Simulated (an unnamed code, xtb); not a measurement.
Two structures of AlFH2N2

Structure a is `[F][Al@@H-]1[N]=[NH+]1`, a singlet and structure b is a singlet given by its coordinates. Both are isolated molecules in the gas phase, relaxed with B3LYP-D3(BJ)/def2-SVP.

a (Å):

```xyz
6

Al   -2.1753   -1.4867    0.5859
F    -2.0487   -2.1268   -0.9487
N    -3.9772   -1.3543    1.2791
N    -3.6198   -0.2544    0.8040
H    -0.9371   -1.3621    1.5282
H    -4.3049    0.5309    0.8195
```

b (Å):

```tsv
atom	x (Å)	y (Å)	z (Å)
Al	-2.9607	-0.2562	1.1424
F	-4.5828	-0.3437	0.7234
N	-2.3726	-3.1512	-0.5581
N	-2.5168	-2.2164	0.0012
H	-2.5573	-0.8178	2.5613
H	-2.0370	0.6514	0.2399
```

Close contacts (Å): Al1–F2 1.68, Al1–N4 2.31, N3–N4 1.10, Al1–H5 1.58, Al1–H6 1.58.

Runs give these differences E(b) − E(a): GFN2-xTB −77.8 kJ/mol; HF/STO-3G −51.2 kJ/mol (at GFN2-xTB geometries); r2SCAN-D4/def2-SVP −94.7 kJ/mol (at GFN2-xTB geometries).

Task: Estimate E(b) − E(a) at the level CCSD(T)/def2-TZVPP.

Result: Calculated at CCSD(T)/def2-TZVPP: E(b) − E(a) = −150.8 kJ/mol, so structure b lies lower.

The same difference at several levels:

| level | geometry | E(b) − E(a) (kJ/mol) | departure from the last row (kJ/mol) | job, with rough time for the two |
| --- | --- | --- | --- | --- |
| GFN2-xTB | GFN2-xTB | −77.8 | +73.0 | optimisation |
| HF/STO-3G | GFN2-xTB | −51.2 | +99.6 | single point, 0.86 s |
| r2SCAN-D4/def2-SVP | GFN2-xTB | −94.7 | +56.1 | single point, 6.6 s |
| B3LYP-D3(BJ)/def2-SVP | B3LYP-D3(BJ)/def2-SVP | −130.6 | +20.2 | optimisation, 88 s |
| HF/def2-TZVPP | B3LYP-D3(BJ)/def2-SVP | −174.7 | −23.9 | part of the CCSD(T) run |
| MP2/def2-TZVPP | B3LYP-D3(BJ)/def2-SVP | −164.2 | −13.4 | part of the CCSD(T) run |
| CCSD(T)/def2-TZVPP | B3LYP-D3(BJ)/def2-SVP | −150.8 |  | single point, 3.4 min |

The levels shown agree on the order. The largest departure from CCSD(T)/def2-TZVPP is that of HF/STO-3G, 99.6 kJ/mol.

With harmonic frequencies from B3LYP-D3(BJ)/def2-SVP (ideal gas, rigid rotor, one conformer each, 298.15 K, 1 atm): the zero-point term adds −13.5 kJ/mol; ΔH is −160.6 and ΔG −170.9 kJ/mol.

The correlated steps freeze 8 core orbitals. Mirror images aren't counted in ΔG. Run with the unnamed code, xtb 6.7.1; the last row on 1 thread of AMD EPYC (Zen 3) on a shared host.

Wall-clock times with 6 atoms in the input: unnamed code (10 runs), 0.41 s to 1.8 min each. They ran on one thread of AMD EPYC (Zen 3). Each time covers all that its run computed. The machines were shared, and the unnamed code was a development build.
